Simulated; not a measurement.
Reactions of CH₅ClSeSi, SMILES `ClC[SiH2][SeH]`.

Computed with an electronic-structure code on PBE0-D4/def2-TZVP structures; ΔE is electronic, products minus reactants. CCSD(T)/CBS adds triple-zeta CCSD(T) − MP2 to the extrapolated MP2 energy (def2 sets, frozen cores). This one scheme is used for every species. DFT in def2-TZVPP. def2 core potentials past Kr. For Br, In, Sb, Se outer-core shells are correlated without core-valence functions, which leaves a few kJ/mol of doubt a bond. Scalar relativity is left out up to krypton. Each species was taken in one conformer, which may not be the lowest.

```csv
reaction,ωB97M-V (kJ/mol),MP2/CBS(def2) (kJ/mol)
`ClC[SiH2][SeH]` + `[SbH3]` → `ClC[SiH2][SbH2]` + H₂Se,33,28
`ClC[SiH2][SeH]` + `[CH3][InH][PH2]` → `P[SiH2][SeH]` + `[CH3][InH][CH2]Cl`,53,50
`ClC[SiH2][SeH]` + SiH₄ → `[SiH3][SiH2]CCl` + H₂Se,70,80
`ClC[SiH2][SeH]` + HBr → `[SeH][SiH2]Br` + `CCl`,-97,-103
```

Problem. Give the CCSD(T)/CBS values in the same order. (An estimate is asked.)

Solution. The calculation gave: 29, 49, 69, -99 kJ/mol.

Largest T1 diagnostic: 0.014, for `[SbH3]`.

Wall times of runs on species here: CCSD(T)/def2-TZVPP single point (12 runs), 0.89 s to 3.9 min each. They ran on 2 to 4 threads of various AMD EPYC, Arm Neoverse and Intel Xeon processors (where recorded). Some shared hosts; development build.
